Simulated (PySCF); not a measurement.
PySCF input (M06-2X/def2-TZVPD):

```python
from pyscf import gto, scf, dft

mol = gto.M(
    atom='''
    Sn    0.00019442   -0.00062559   -0.09401605
    H     0.38164480    0.04040989    2.35103559
    H    -0.39136591   -0.00913060    2.34976667
    ''',
    basis='def2-tzvpd',
    ecp='def2-tzvp',
    charge=1,
    spin=1,
    verbose=4,
)

mf = dft.UKS(mol, xc='m062x').density_fit(auxbasis='def2-universal-jkfit')
mf.grids.level = 4
mf.conv_tol = 1e-9
mf.max_cycle = 100
mf.max_memory = 1500
mf.kernel()
if not mf.converged:
    mf = mf.newton()
    mf.kernel(mf.make_rdm1())
for _ in range(2):
    mo, _, stable, _ = mf.stability(return_status=True)
    if stable:
        break
    mf.kernel(mf.make_rdm1(mo, mf.mo_occ))
mf.analyze()
```

Output:

```
ECP def2-tzvp not found for  H
PySCF version 2.14.0

[INPUT] verbose = 4
[INPUT] num. atoms = 3
[INPUT] num. electrons = 23
[INPUT] charge = 1
[INPUT] spin (= nelec alpha-beta = 2S) = 1
[INPUT] symmetry False subgroup None
[INPUT] Mole.unit = angstrom
[INPUT] Symbol           X                Y                Z      unit          X                Y                Z       unit  Magmom
[INPUT]  1 Sn     0.000194420000  -0.000625590000  -0.094016050000 AA    0.000367400553  -0.001182193766  -0.177664585813 Bohr   0.0
[INPUT]  2 H      0.381644800000   0.040409890000   2.351035590000 AA    0.721204148864   0.076363624824   4.442813374205 Bohr   0.0
[INPUT]  3 H     -0.391365910000  -0.009130600000   2.349766670000 AA   -0.739574384391  -0.017254333353   4.440415462931 Bohr   0.0

nuclear repulsion = 10.0908811262568
number of shells = 28
number of NR pGTOs = 119
number of NR cGTOs = 74
basis = def2-tzvpd
ecp = def2-tzvp

******** <class 'pyscf.df.df_jk.DFUKS'> ********
method = DFUKS
initial guess = minao
damping factor = 0
level_shift factor = 0
DIIS = <class 'pyscf.scf.diis.CDIIS'>
diis_start_cycle = 1
diis_space = 8
diis_damp = 0
SCF conv_tol = 1e-09
SCF conv_tol_grad = None
SCF max_cycles = 100
direct_scf = False
number electrons alpha = 12  beta = 11
XC library pyscf.dft.libxc version 7.1.2
    S. Lehtola, C. Steigemann, M. J. T. Oliveira, and M. A. L. Marques,  SoftwareX 7, 1–5 (2018)
XC functionals = m062x
    Y. Zhao and D. G. Truhlar,  Theor. Chem. Acc. 120, 215 (2008)
    Y. Zhao and D. G. Truhlar,  Theor. Chem. Acc. 120, 215 (2008)
radial grids:
    Treutler-Ahlrichs [JCP 102, 346 (1995); DOI:10.1063/1.469408] (M4) radial grids

becke partition: Becke, JCP 88, 2547 (1988); DOI:10.1063/1.454033
pruning grids: <function nwchem_prune>
grids dens level: 4
symmetrized grids: False
atomic radii adjust function: <function treutler_atomic_radii_adjust>
small_rho_cutoff = 0
Set gradient conv threshold to 3.16228e-05
tot grids = 63544
******** <class 'pyscf.df.df.DF'> ********
auxbasis = def2-universal-jkfit
init E= -178.224098182513
  alpha nocc = 12  HOMO = -0.587229606200555  LUMO = -0.586035495950563
  beta  nocc = 11  HOMO = -0.780068769350744  LUMO = -0.587229606200556

WARN: HOMO -0.587229606200555 >= LUMO -0.587229606200556

[...]
  beta  nocc = 11  HOMO = -0.646171645337537  LUMO = -0.299337586148089
  HOMO = -0.453900120758  LUMO = -0.299337586148  gap/eV = 4.20586
Extra cycle  E= -215.107891237617  delta_E= -7.36e-12  |g|= 8.88e-07  |ddm|= 5.78e-06
converged SCF energy = -215.107891237617  <S^2> = 0.75470421  2S+1 = 2.0046987
uhf_internal: lowest eigs of H = [0.00472828 0.06294095 0.38430974]
<class 'pyscf.df.df_jk.DFUKS'> wavefunction is stable in the internal stability analysis
**** SCF Summaries ****
Total Energy =                        -215.107891237616826
Nuclear Repulsion Energy =              10.090881126256759
One-electron Energy =                 -390.882527265550095
Two-electron Energy =                  165.683754901676508
Two-electron Coulomb Energy =          184.130557426098676
DFT Exchange-Correlation Energy =      -18.446802524422175
HOMO-LUMO gap [eV] =                     4.205860793495290
**** MO energy ****
                             alpha | beta                alpha | beta
MO #1   energy= -5.60116300756837  | -5.59998858268425  occ= 1 | 1
MO #2   energy= -3.91676914752081  | -3.91748879856965  occ= 1 | 1
MO #3   energy= -3.91603204668787  | -3.91668188100202  occ= 1 | 1
MO #4   energy= -3.90679550186716  | -3.90123206910837  occ= 1 | 1
MO #5   energy= -1.42862828038556  | -1.42911510474412  occ= 1 | 1
MO #6   energy= -1.42844406348207  | -1.42891059395886  occ= 1 | 1
MO #7   energy= -1.41978288270647  | -1.41507300939082  occ= 1 | 1
MO #8   energy= -1.4192186144472   | -1.41435986052244  occ= 1 | 1
MO #9   energy= -1.41810729489447  | -1.41010692519415  occ= 1 | 1
MO #10  energy= -0.779323381460434 | -0.761882816320855 occ= 1 | 1
MO #11  energy= -0.68631604615654  | -0.646171645337537 occ= 1 | 1
MO #12  energy= -0.45390012075783  | -0.299337586148089 occ= 1 | 0
MO #13  energy= -0.304842402771364 | -0.279287966691649 occ= 0 | 0
MO #14  energy= -0.273564972472528 | -0.264020499599732 occ= 0 | 0
MO #15  energy= -0.126336367122165 | -0.139526631449105 occ= 0 | 0
MO #16  energy= -0.119386763448747 | -0.132280426152972 occ= 0 | 0
MO #17  energy= -0.0976539546907773 | -0.106171505298213 occ= 0 | 0
MO #18  energy= -0.0800862028968323 | -0.0956020589921772 occ= 0 | 0
MO #19  energy= -0.0785067366796076 | -0.0953986595613663 occ= 0 | 0
MO #20  energy= -0.069540773875767 | -0.0714830667152384 occ= 0 | 0
MO #21  energy= -0.0508827097268122 | -0.0547979038079269 occ= 0 | 0
MO #22  energy= -0.0488102571345785 | -0.0492405679168678 occ= 0 | 0
MO #23  energy= -0.041073170515955 | -0.0445926425968768 occ= 0 | 0
MO #24  energy= -0.00527474357803914 | -0.0119748445771188 occ= 0 | 0
MO #25  energy= 0.029947205668968  | 0.0332561835990317 occ= 0 | 0
MO #26  energy= 0.0501263691066685 | 0.0389675192127221 occ= 0 | 0
MO #27  energy= 0.0596972984852355 | 0.0734875703062192 occ= 0 | 0
MO #28  energy= 0.0833040455221452 | 0.0879835043200128 occ= 0 | 0
MO #29  energy= 0.0904219989615902 | 0.0935202906059349 occ= 0 | 0
MO #30  energy= 0.0942701469363576 | 0.0941157307980599 occ= 0 | 0
MO #31  energy= 0.110269664039848  | 0.106764948256839  occ= 0 | 0
MO #32  energy= 0.114969250262876  | 0.112381501886119  occ= 0 | 0
MO #33  energy= 0.124205308522598  | 0.128414367343179  occ= 0 | 0
MO #34  energy= 0.16708033920364   | 0.177152144566762  occ= 0 | 0
MO #35  energy= 0.190477387796347  | 0.189309937534859  occ= 0 | 0
MO #36  energy= 0.231082829665268  | 0.195339846664995  occ= 0 | 0
MO #37  energy= 0.304852092562556  | 0.297282261298563  occ= 0 | 0
MO #38  energy= 0.505126888222724  | 0.506731097618026  occ= 0 | 0
MO #39  energy= 0.506764424272219  | 0.514675784130985  occ= 0 | 0
MO #40  energy= 0.514012057898135  | 0.515662204246503  occ= 0 | 0
MO #41  energy= 0.519441907208841  | 0.532188288010598  occ= 0 | 0
MO #42  energy= 0.526253906207519  | 0.533093301482604  occ= 0 | 0
MO #43  energy= 0.5272379649541    | 0.545364692423134  occ= 0 | 0
MO #44  energy= 0.535184064208238  | 0.54567726026113   occ= 0 | 0
MO #45  energy= 0.537322579448632  | 0.550433579154879  occ= 0 | 0
MO #46  energy= 0.590804050610068  | 0.605504654236789  occ= 0 | 0
MO #47  energy= 0.60371284369965   | 0.60707066114175   occ= 0 | 0
MO #48  energy= 0.644192135877092  | 0.63975661847347   occ= 0 | 0
MO #49  energy= 0.986361862010088  | 0.986690898357194  occ= 0 | 0
MO #50  energy= 0.989369754539129  | 0.996949614006009  occ= 0 | 0
MO #51  energy= 0.991983602261137  | 0.999148407365698  occ= 0 | 0
MO #52  energy= 1.02594585103476   | 1.02699376174418   occ= 0 | 0
MO #53  energy= 1.03783122148903   | 1.03841786712428   occ= 0 | 0
MO #54  energy= 1.30202348142976   | 1.32797161573358   occ= 0 | 0
MO #55  energy= 1.43874187299775   | 1.45920772292587   occ= 0 | 0
MO #56  energy= 1.54832979546111   | 1.54869906147768   occ= 0 | 0
MO #57  energy= 1.78509413122042   | 1.78765448619261   occ= 0 | 0
MO #58  energy= 1.79973630455054   | 1.80249157350066   occ= 0 | 0
MO #59  energy= 2.03357972126607   | 2.02965563780844   occ= 0 | 0
MO #60  energy= 2.03948668585574   | 2.03463148491594   occ= 0 | 0
MO #61  energy= 2.04444074018886   | 2.038156810743     occ= 0 | 0
MO #62  energy= 2.04737221489927   | 2.03933779696522   occ= 0 | 0
MO #63  energy= 2.04797191973019   | 2.0396845291442    occ= 0 | 0
MO #64  energy= 2.13096878118312   | 2.12763727095013   occ= 0 | 0
MO #65  energy= 2.14111691490275   | 2.14054702409744   occ= 0 | 0
MO #66  energy= 2.27589068289297   | 2.28366113210957   occ= 0 | 0
MO #67  energy= 2.58773499607373   | 2.60372550676802   occ= 0 | 0
MO #68  energy= 2.81763197934541   | 2.81759129303027   occ= 0 | 0
MO #69  energy= 3.3989723575652    | 3.50273442701004   occ= 0 | 0
MO #70  energy= 35.7582222738431   | 35.7580790499423   occ= 0 | 0
MO #71  energy= 36.4334602201591   | 36.4332492203771   occ= 0 | 0
MO #72  energy= 36.4512518608983   | 36.4549164854935   occ= 0 | 0
MO #73  energy= 36.5197856262517   | 36.5195073720817   occ= 0 | 0
MO #74  energy= 112.748009412565   | 112.740148326061   occ= 0 | 0

To work with the spin densities directly, `use mulliken_meta_spin()` only printing them here.

 ** Mulliken spin pop alpha/beta on meta-lowdin orthogonal AOs **
 ** Mulliken Spin Density (per AO)  **
spin_pop of  0 Sn 4s       -0.00006
spin_pop of  0 Sn 5s       -0.00152
spin_pop of  0 Sn 6s        0.00184
spin_pop of  0 Sn 7s       -0.00031
spin_pop of  0 Sn 8s        0.00036
spin_pop of  0 Sn 9s       -0.00002
spin_pop of  0 Sn 10s       -0.00000
spin_pop of  0 Sn 4px       0.00000
spin_pop of  0 Sn 4py       0.00914
spin_pop of  0 Sn 4pz      -0.00005
spin_pop of  0 Sn 5px      -0.00033
spin_pop of  0 Sn 5py       0.00076
spin_pop of  0 Sn 5pz       0.00006
spin_pop of  0 Sn 6px       0.00017
spin_pop of  0 Sn 6py       0.86322
spin_pop of  0 Sn 6pz       0.00356
spin_pop of  0 Sn 7px       0.00112
spin_pop of  0 Sn 7py       0.02738
spin_pop of  0 Sn 7pz       0.00013
spin_pop of  0 Sn 8px       0.00080
spin_pop of  0 Sn 8py       0.00318
spin_pop of  0 Sn 8pz       0.00001
spin_pop of  0 Sn 4dxy     -0.00147
spin_pop of  0 Sn 4dyz     -0.00394
spin_pop of  0 Sn 4dz^2    -0.00920
[...]
```

This state (charge 1, doublet) is run at the relaxed geometry of the species with charge 2 and multiplicity 1.
